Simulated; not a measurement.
Reactions of `C[SiH2][Al]([CH3])[Cl]`.

Isolated molecules relaxed with PBE0-D4/def2-TZVP; ΔE leaves out vibrations. CCSD(T)/CBS adds triple-zeta CCSD(T) − MP2 to the extrapolated MP2 energy (def2 sets, frozen cores). This one scheme is used for every species, atoms too. Functionals use def2-TZVPP. Open shells (•) are unrestricted, without spin–orbit coupling. Spin–orbit coupling would lower the free atoms: a little for Al, C, Cl, Si. For Ga outer-core shells are correlated without core-valence functions, so the limit isn't a true one: a few kJ/mol of doubt a bond, and 10 to 20 or more in all where bonds break to atoms. Scalar relativity is left out up to krypton. Each species was taken in one conformer, which may not be the lowest.

| reaction | PBE-D4 (eV) | HF/CBS(def2) (eV) | CCSD(T)/CBS(def2) (eV) |
| --- | --- | --- | --- |
| `C[SiH2][Al]([CH3])[Cl]` → Al• + 2 C• + Cl• + 8 H• + Si• | 46.56 | 35.73 | 46.41 |
| `C[SiH2][Al]([CH3])[Cl]` → `[CH3][AlH][Cl]` + `C[SiH]` | 2.58 | 2.19 | 2.45 |
| `C[SiH2][Al]([CH3])[Cl]` + `[SH][GaH2]` → `C[SiH2][S][GaH2]` + `[CH3][AlH][Cl]` | -0.53 | -0.71 | -0.68 |
| `C[SiH2][Al]([CH3])[Cl]` + `O[Si](F)(Cl)Cl` → `CO[Si](F)(Cl)Cl` + `[CH3][Al]([SiH3])[Cl]` | 0.89 | 0.74 | 0.91 |

Largest T1 diagnostic: 0.018, for Al•.

Wall-clock times of runs on species here (5 to 13 atoms): PBE-D4/def2-TZVPP single point (8 runs), 1.1 to 4 s each on 2 to 4 threads; PBE0-D4/def2-TZVP vibrational analysis (7 runs), 24 s to 1.9 min each on 2 to 4 threads, plus one NVIDIA H100 GPU for one of the runs. They ran on AMD EPYC 7R13 or AMD EPYC 9R45 (where recorded). Some hosts and some GPUs were shared, so the times are rough. The program was a development build.
